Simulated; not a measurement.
Reaction (atomization): `C1C[AsH]N1` → As• + 2 C• + 6 H• + N•

Calculated with an electronic-structure code (gas phase, PBE0-D4/def2-TZVP geometries, no zero-point term in ΔE). CBS: MP2 limit from def2 TZ/QZ plus the TZ coupled-cluster correction, frozen cores. This one scheme is used for every species, atoms too. DFT in def2-TZVPP. B3LYP here is the variant with VWN-RPA as its local correlation; programs differ in this. Open shells (•) are unrestricted, without spin–orbit coupling. Spin–orbit coupling would lower the free atoms: a little for C. For As outer-core shells are correlated without core-valence functions, so the limit isn't a true one: a few kJ/mol of doubt a bond, and 10 to 20 or more in all where bonds break to atoms. Scalar relativity is left out up to krypton.

```
   level  ΔE (kcal/mol)
B3LYP-D4          840.0
 r2SCANh          828.3
```

Q: What does CCSD(T)/CBS give? (Estimate.)

A: The calculation gave: +835.3 kcal/mol. The listed levels differ from it by 4.7, -7.0 kcal/mol.

Largest T1 diagnostic among the species: 0.011.

Leaving LDA and LC-ωPBE aside and taking each functional with its dispersion term where it has one, the values, not all of them listed here, spread over 49.1 kcal/mol, from BHLYP-D4 to PBE-D4. LDA lies +117.6 kcal/mol from PBE without D4, its usual overbinding. From PBE to PBE0 (25 % exact exchange), in def2-TZVPP and without D4, ΔE moves by −17.8 kcal/mol: exact exchange takes away binding that semilocal exchange gives to molecules.

For atomizations the MP2-based limit and the directly extrapolated one differ by several kJ/mol either way, and by 10 to 25 for some Ge, Se and Sn compounds, so smaller differences from it don't rank the levels.

Wall times of runs on species here (10 atoms): LC-wPBE/def2-TZVPP single point, 1.8 s; PBE-D4/def2-TZVPP single point, 2.3 s; PBE0-D4/def2-TZVPP single point, 2.7 s; B3LYP-D4/def2-TZVPP single point, 4.2 s; PBE0-D4/def2-TZVP vibrational analysis, 94 s; CCSD(T)/def2-TZVPP single point, 2.1 min. They ran on 4 threads of Arm Neoverse V1 (where recorded). Some hosts were shared, so the times are rough. The program was a development build.
